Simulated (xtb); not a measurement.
C3H4ClF, SMILES C/C(F)=C\Cl. All values are semi-empirical tight-binding results from xtb (GFN2-xTB unless named), good for trends rather than for accurate numbers. Coordinates come from a GFN2-xTB optimisation.

Computed properties:
```yaml
point_group_as_xtb_finds_it: Cs
orbital_gap: 4.60 eV
dipole_moment: 1.10 D
zero_point_energy: 38.4 kcal/mol
G − E(el) at 298.15 K (modified RRHO): 19.7 kcal/mol
static polarisability (D4 model): 52.0 bohr³
solvation energy, GFN2-xTB/ALPB(water): -2.1 kcal/mol
solvation energy, GFN2-xTB/ALPB(chcl3): -4.4 kcal/mol
```
